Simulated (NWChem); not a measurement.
Molecule: AlNH₆; SMILES of its parts N.[AlH3]

```xyz
8

Al     0.0000     0.0000    -0.8114
H      1.1220     1.1220    -1.0686
H      0.4107    -1.5326    -1.0686
H     -1.5326     0.4107    -1.0686
N      0.0000     0.0000     1.2628
H     -0.6716    -0.6716     1.6380
H     -0.2458     0.9174     1.6380
H      0.9174    -0.2458     1.6380
```
Atoms are numbered in this order, from 1.

Computed with NWChem. Coordinates come from a PBE0/def2-SVP optimisation.

For level PBE0/def2-SVP:

```
Item                         Value
---------------------------  -----
highest occupied level (eV)  -7.34
orbital gap (eV)              7.42
```

**Question.** What are these values for level MPW1K/def2-SVP?

**Answer.** The highest occupied level (eV) comes out as -8.31. The orbital gap (eV) is 8.98.
